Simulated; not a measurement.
Results at the PBE0-D4/def2-TZVP geometry: HOMO–LUMO gap (PBE0/def2-TZVPP) 7.55 eV; HOMO energy (PBE/def2-TZVPP) -6.09 eV; LUMO energy (PBE/def2-TZVPP) -0.91 eV.

Each molecule was computed in one conformer, which needn't be the lowest.

(1) Which molecule gave them?
A. `ClB1CO1`
B. `CS[SiH]1CC1`
C. `NC(O)(F)[SiH2]O`
D. `CN=C=[C](C)[AlH2]`

Answers

(1) C. The others give `CN=C=[C](C)[AlH2]`: 5.21, -5.41, -2.00; `ClB1CO1`: 8.19, -7.00, -1.23; `CS[SiH]1CC1`: 6.61, -5.52, -0.90.

Wall times of runs on species here: PBE0-D4/def2-TZVP vibrational analysis (2 runs), 60 s to 3.4 min each. They ran on 2 to 4 threads of Arm Neoverse V1 or Arm Neoverse V2. Shared hosts; development build.
